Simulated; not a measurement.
`OB(O)O[SiH3]` + CH₃OH → `COB(O)O` + silanol  (ligand exchange at a B–O bond)

Calculated with an electronic-structure code (gas phase, PBE0-D4/def2-TZVP geometries, no zero-point term in ΔE). CBS: MP2 limit from def2 TZ/QZ plus the TZ coupled-cluster correction, frozen cores. This one scheme is used for every species. Functionals use def2-TZVPP. HSE06 is defined as in plane-wave codes. One conformer a species, not always the lowest.

| level | ΔE (eV) |
| --- | --- |
| B97M-V | 0.02 |
| HSE06-D4 | 0.02 |
| ωB97X-V | 0.01 |
| r2SCANh | 0.01 |

(1) What does CCSD(T)/CBS give? (Best estimate.)

(2) What do rigid-rotor, harmonic-oscillator terms from PBE0-D4/def2-TZVP frequencies (298.15 K, 1 bar) make of the CCSD(T)/CBS value? (An estimate is asked.)

Largest T1 diagnostic among the species: 0.012.

Answers

(1) The program gave: +0.02 eV. The listed levels differ from it by 0.00, 0.00, -0.01, -0.01 eV.

(2) The calculation gave: ΔZPE = -0.01 eV, ΔH = +0.01 eV, ΔS = 1 J/(mol·K), ΔG = 0.00 eV.

In def2-TZVPP, CCSD(T) changes the Hartree–Fock value by −0.04 eV (the triples alone add −0.01 eV) and MP2 changes it by −0.05 eV. Leaving LDA and LC-ωPBE aside and taking each functional with its dispersion term where it has one, the values, not all of them listed here, spread over 0.04 eV, from PBE-D4 to BHLYP-D4.

CCSD(T)/CBS has its own doubt, a few kJ/mol and more with outer-core shells, so smaller differences from it don't rank the levels.

Wall-clock times of runs on species here (6 to 10 atoms): PBE0-D4/def2-TZVPP single point (4 runs), 1 to 2.5 s each; PBE0-D4/def2-TZVP vibrational analysis (4 runs), 22 s to 1.9 min each. They ran on 2 to 4 threads of Arm Neoverse V1 or Arm Neoverse V2 (where recorded). Some hosts were shared, so the times are rough. The program was a development build.
